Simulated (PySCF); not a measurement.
PySCF input (BP86/def2-TZVPD):

```python
from pyscf import gto, scf, dft

mol = gto.M(
    atom='''
    Cs   -0.00000000   -0.00000000   -1.22009712
    Br    0.00000000    0.00000000    1.91729547
    ''',
    basis='def2-tzvpd',
    ecp='def2-tzvp',
    charge=0,
    spin=0,
    verbose=4,
)

mf = dft.RKS(mol, xc='bp86').density_fit(auxbasis='def2-universal-jkfit')
mf.grids.level = 3
mf.conv_tol = 1e-9
mf.max_cycle = 100
mf.max_memory = 1500
mf.kernel()
if not mf.converged:
    mf = mf.newton()
    mf.kernel(mf.make_rdm1())
mf.analyze()
```

End of the output:

```
Extra cycle  E= -2594.71938006546  delta_E= -9.55e-12  |g|= 7.66e-07  |ddm|= 1.5e-06
converged SCF energy = -2594.71938006546
**** SCF Summaries ****
Total Energy =                       -2594.719380065464065
Nuclear Repulsion Energy =              53.130367545044798
One-electron Energy =                -3725.468886874012242
Two-electron Energy =                 1077.619139263503257
Two-electron Coulomb Energy =         1172.501653965654896
DFT Exchange-Correlation Energy =      -94.882514702151752
HOMO-LUMO gap [eV] =                     3.120629255135521
**** MO energy ****
MO #1   energy= -481.028629515607  occ= 2
MO #2   energy= -61.7201735831275  occ= 2
MO #3   energy= -55.6315296017755  occ= 2
MO #4   energy= -55.6314042227035  occ= 2
MO #5   energy= -55.6314042227033  occ= 2
MO #6   energy= -8.29400286286186  occ= 2
MO #7   energy= -6.16454728235908  occ= 2
MO #8   energy= -6.16413086054139  occ= 2
MO #9   energy= -6.16413086054137  occ= 2
MO #10  energy= -2.36922164217797  occ= 2
MO #11  energy= -2.36907216565528  occ= 2
MO #12  energy= -2.36907216565525  occ= 2
MO #13  energy= -2.36871249346167  occ= 2
MO #14  energy= -2.36866988121396  occ= 2
MO #15  energy= -0.998749761506453 occ= 2
MO #16  energy= -0.584281777857861 occ= 2
MO #17  energy= -0.507278278495721 occ= 2
MO #18  energy= -0.507278278495712 occ= 2
MO #19  energy= -0.495544474815967 occ= 2
MO #20  energy= -0.177977866528525 occ= 2
MO #21  energy= -0.171543843494187 occ= 2
MO #22  energy= -0.171543843494145 occ= 2
MO #23  energy= -0.0568628326539802 occ= 0
MO #24  energy= -0.0128116859305238 occ= 0
MO #25  energy= -0.0128116859305213 occ= 0
MO #26  energy= -0.0123426756012039 occ= 0
MO #27  energy= 0.00108488635769595 occ= 0
MO #28  energy= 0.00108614195274664 occ= 0
MO #29  energy= 0.0173639165173158 occ= 0
MO #30  energy= 0.0173639165173285 occ= 0
MO #31  energy= 0.0185775284989398 occ= 0
MO #32  energy= 0.030561155978376  occ= 0
MO #33  energy= 0.0402075489046695 occ= 0
MO #34  energy= 0.0402075489046875 occ= 0
MO #35  energy= 0.043755482339725  occ= 0
MO #36  energy= 0.0458417735783026 occ= 0
MO #37  energy= 0.0458471476076682 occ= 0
MO #38  energy= 0.0670175602971994 occ= 0
MO #39  energy= 0.0670175602972055 occ= 0
MO #40  energy= 0.0876951278933184 occ= 0
MO #41  energy= 0.101384218654017  occ= 0
MO #42  energy= 0.101384218654047  occ= 0
MO #43  energy= 0.112280854335818  occ= 0
MO #44  energy= 0.171079488465466  occ= 0
MO #45  energy= 0.171079734968748  occ= 0
MO #46  energy= 0.18814168856546   occ= 0
MO #47  energy= 0.218924167208311  occ= 0
MO #48  energy= 0.22574101372473   occ= 0
MO #49  energy= 0.225741013724766  occ= 0
MO #50  energy= 0.315905440524665  occ= 0
MO #51  energy= 0.315907337433215  occ= 0
MO #52  energy= 0.319623278624406  occ= 0
MO #53  energy= 0.319623278624414  occ= 0
MO #54  energy= 0.324435803587436  occ= 0
MO #55  energy= 0.400254916603863  occ= 0
MO #56  energy= 0.413711624316309  occ= 0
MO #57  energy= 0.41371162431633   occ= 0
MO #58  energy= 0.444559509429073  occ= 0
MO #59  energy= 0.444559509429084  occ= 0
MO #60  energy= 0.455166530594674  occ= 0
MO #61  energy= 0.503282468563823  occ= 0
MO #62  energy= 0.503284244137661  occ= 0
MO #63  energy= 0.530456083876292  occ= 0
MO #64  energy= 0.530456083876308  occ= 0
MO #65  energy= 0.539049421390641  occ= 0
MO #66  energy= 0.701924039450574  occ= 0
MO #67  energy= 0.92170795532736   occ= 0
MO #68  energy= 1.52833581229695   occ= 0
MO #69  energy= 1.52838041590268   occ= 0
MO #70  energy= 1.54317535871285   occ= 0
MO #71  energy= 1.54317535871286   occ= 0
MO #72  energy= 1.55302350564405   occ= 0
MO #73  energy= 1.55302955182752   occ= 0
MO #74  energy= 1.55687758638481   occ= 0
MO #75  energy= 1.55687758638483   occ= 0
MO #76  energy= 1.55891621999746   occ= 0
MO #77  energy= 1.56246085449588   occ= 0
MO #78  energy= 1.56246085449588   occ= 0
MO #79  energy= 1.61227507143274   occ= 0
MO #80  energy= 1.70999302932798   occ= 0
MO #81  energy= 1.70999302932805   occ= 0
MO #82  energy= 1.78724618341725   occ= 0
MO #83  energy= 4.11530924811932   occ= 0
MO #84  energy= 4.11572209305102   occ= 0
MO #85  energy= 4.13628248735296   occ= 0
MO #86  energy= 4.13628248735297   occ= 0
MO #87  energy= 4.16656409317295   occ= 0
MO #88  energy= 7.29450354901035   occ= 0
MO #89  energy= 20.0080974619198   occ= 0
 ** Mulliken pop on meta-lowdin orthogonal AOs  **
 ** Mulliken pop  **
pop of  0 Cs 5s           1.84851
pop of  0 Cs 6s           0.06130
pop of  0 Cs 7s           0.02835
pop of  0 Cs 8s           0.04603
pop of  0 Cs 9s           0.07464
pop of  0 Cs 5px          0.44507
pop of  0 Cs 5py          0.44507
pop of  0 Cs 5pz          0.54141
pop of  0 Cs 6px          0.68848
pop of  0 Cs 6py          0.68895
pop of  0 Cs 6pz          0.72975
pop of  0 Cs 7px          0.82830
pop of  0 Cs 7py          0.82788
pop of  0 Cs 7pz          0.76703
pop of  0 Cs 8px          0.00132
pop of  0 Cs 8py          0.00117
pop of  0 Cs 8pz          0.00061
pop of  0 Cs 5dxy         0.00369
pop of  0 Cs 5dyz         0.00031
pop of  0 Cs 5dz^2        0.00000
pop of  0 Cs 5dxz         0.00000
pop of  0 Cs 5dx2-y2      0.00120
pop of  0 Cs 6dxy         0.01525
pop of  0 Cs 6dyz         0.00434
pop of  0 Cs 6dz^2        0.00000
pop of  0 Cs 6dxz         0.00000
pop of  0 Cs 6dx2-y2      0.01710
pop of  0 Cs 7dxy         0.01958
pop of  0 Cs 7dyz         0.01498
pop of  0 Cs 7dz^2        0.00000
pop of  0 Cs 7dxz         0.00000
pop of  0 Cs 7dx2-y2      0.00119
pop of  1 Br 1s           1.99997
pop of  1 Br 2s           1.99923
pop of  1 Br 3s           1.99873
pop of  1 Br 4s           1.97691
pop of  1 Br 5s           0.02238
pop of  1 Br 6s           0.01363
pop of  1 Br 7s           0.00731
pop of  1 Br 2px          1.99998
pop of  1 Br 2py          1.99998
pop of  1 Br 2pz          1.99998
pop of  1 Br 3px          1.99972
pop of  1 Br 3py          1.99972
pop of  1 Br 3pz          1.99963
pop of  1 Br 4px          1.96730
pop of  1 Br 4py          1.96730
pop of  1 Br 4pz          1.79847
pop of  1 Br 5px          0.01809
pop of  1 Br 5py          0.01845
pop of  1 Br 5pz          0.02263
pop of  1 Br 6px          0.00513
pop of  1 Br 6py          0.00521
pop of  1 Br 6pz          0.00839
pop of  1 Br 7px          0.00220
pop of  1 Br 7py          0.00207
pop of  1 Br 7pz          0.00457
pop of  1 Br 3dxy         1.99988
pop of  1 Br 3dyz         1.99987
pop of  1 Br 3dz^2        1.99975
pop of  1 Br 3dxz         1.99987
pop of  1 Br 3dx2-y2      1.99988
pop of  1 Br 4dxy         0.00010
pop of  1 Br 4dyz         0.00241
pop of  1 Br 4dz^2        0.00289
pop of  1 Br 4dxz         0.00244
pop of  1 Br 4dx2-y2      0.00010
pop of  1 Br 5dxy         0.00001
pop of  1 Br 5dyz         0.00408
pop of  1 Br 5dz^2        0.00233
pop of  1 Br 5dxz         0.00411
pop of  1 Br 5dx2-y2      0.00001
pop of  1 Br 6dxy         0.00000
pop of  1 Br 6dyz         0.01085
pop of  1 Br 6dz^2        0.00452
pop of  1 Br 6dxz         0.01087
pop of  1 Br 6dx2-y2      0.00000
pop of  1 Br 7dxy         0.00000
pop of  1 Br 7dyz         0.00745
pop of  1 Br 7dz^2        0.00244
pop of  1 Br 7dxz         0.00745
pop of  1 Br 7dx2-y2      0.00000
pop of  1 Br 4f-3         0.00000
pop of  1 Br 4f-2         0.00000
pop of  1 Br 4f-1         0.00005
pop of  1 Br 4f+0         0.00008
pop of  1 Br 4f+1         0.00005
pop of  1 Br 4f+2         0.00000
pop of  1 Br 4f+3         0.00000
 ** Mulliken atomic charges  **
charge of    0Cs =      0.89850
charge of    1Br =     -0.89850
Dipole moment(X, Y, Z, Debye): -0.00000, -0.00000, -10.80497
```
